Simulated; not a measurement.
Reaction (formal exchange of groups at the Si–C bond): `C=C(F)[SiH2][SeH]` + `CCC` → `CC[SiH2][SeH]` + `C=C(C)F`

Isolated molecules relaxed with PBE0-D4/def2-TZVP; ΔE leaves out vibrations. CCSD(T)/CBS is the MP2 limit (def2-TZVPP, def2-QZVPP) plus CCSD(T) − MP2 in def2-TZVPP, frozen cores. DFT in def2-TZVPP. For Se outer-core shells are correlated without core-valence functions, which leaves a few kJ/mol of doubt a bond. Scalar relativity is left out up to krypton. One conformer a species, not always the lowest.

`C=C(F)[SiH2][SeH]`:

Cartesian coordinates in Å:
```
C 0.118 0.561 1.702
C 0.541 -0.184 0.692
F 1.245 -1.306 0.944
Si 0.235 0.182 -1.120
Se -0.950 -1.466 -2.143
H 0.326 0.296 2.733
H -0.446 1.462 1.502
H -0.464 1.489 -1.167
H 1.515 0.228 -1.866
H -2.119 -1.263 -1.277
```

`CCC`:

```xyz
11

C    -1.121   -0.590    0.217
C    -0.157    0.581    0.123
C     1.237    0.160   -0.308
H    -0.769   -1.330    0.942
H    -1.219   -1.097   -0.747
H    -2.118   -0.269    0.527
H    -0.550    1.321   -0.584
H    -0.103    1.089    1.092
H     1.916    1.014   -0.370
H     1.217   -0.322   -1.290
H     1.667   -0.556    0.399
```

`CC[SiH2][SeH]`:

```xyz
12

C     0.810   -0.745   -1.150
C     0.791    0.374   -0.116
Si   -0.487    0.152    1.233
Se   -2.618    0.013    0.416
H     1.031   -1.710   -0.687
H     1.566   -0.567   -1.918
H    -0.158   -0.837   -1.648
H     1.765    0.463    0.380
H     0.608    1.342   -0.597
H    -0.304   -1.148    1.932
H    -0.395    1.261    2.219
H    -2.609    1.402   -0.065
```

`C=C(C)F`:

```xyz
9

C     1.138   -0.070   -0.830
C     0.098   -0.456   -0.114
C    -0.857    0.373    0.655
F    -0.193   -1.769   -0.025
H     1.757   -0.793   -1.345
H     1.381    0.980   -0.908
H    -1.875    0.219    0.286
H    -0.844    0.087    1.710
H    -0.605    1.429    0.570
```

| level | ΔE (kcal/mol) | difference from CCSD(T)/CBS |
| --- | --- | --- |
| PBE-D4 | -6.1 | -0.3 |
| PBE0-D4 | -6.7 | -0.9 |
| PBE | -5.9 | -0.1 |
| HF/def2-TZVPP | -5.6 | 0.2 |
| MP2/def2-TZVPP | -6.4 | -0.6 |
| HF/def2-QZVPP | -5.5 | 0.3 |
| MP2/def2-QZVPP | -6.3 | -0.5 |
| SCS-MP2/def2-QZVPP | -5.7 | 0.1 |
| HF/CBS(def2) | -5.5 | 0.3 |
| MP2/CBS(def2) | -6.4 | -0.6 |
| CCSD(T)/CBS | -5.8 | 0 |

Largest T1 diagnostic among the species: 0.011.

CCSD(T)/CBS has its own doubt, a few kJ/mol and more with outer-core shells, so smaller differences from it don't rank the levels.

Wall-clock times of runs on species here (9 to 12 atoms): PBE-D4/def2-TZVPP single point (4 runs), 1.3 to 3 s each; PBE0-D4/def2-TZVPP single point (4 runs), 1.4 to 4 s each; PBE0-D4/def2-TZVP relaxation (4 runs), 11 to 45 s each; MP2/def2-QZVPP single point (4 runs), 9.5 to 30 s each; PBE0-D4/def2-TZVP vibrational analysis (2 runs), 53 s to 1.7 min each; CCSD(T)/def2-TZVPP single point (4 runs), 37 s to 4.4 min each. They ran on 2 to 4 threads of Arm Neoverse V1 or Arm Neoverse V2 (where recorded). Some hosts were shared, and the program was a development build.
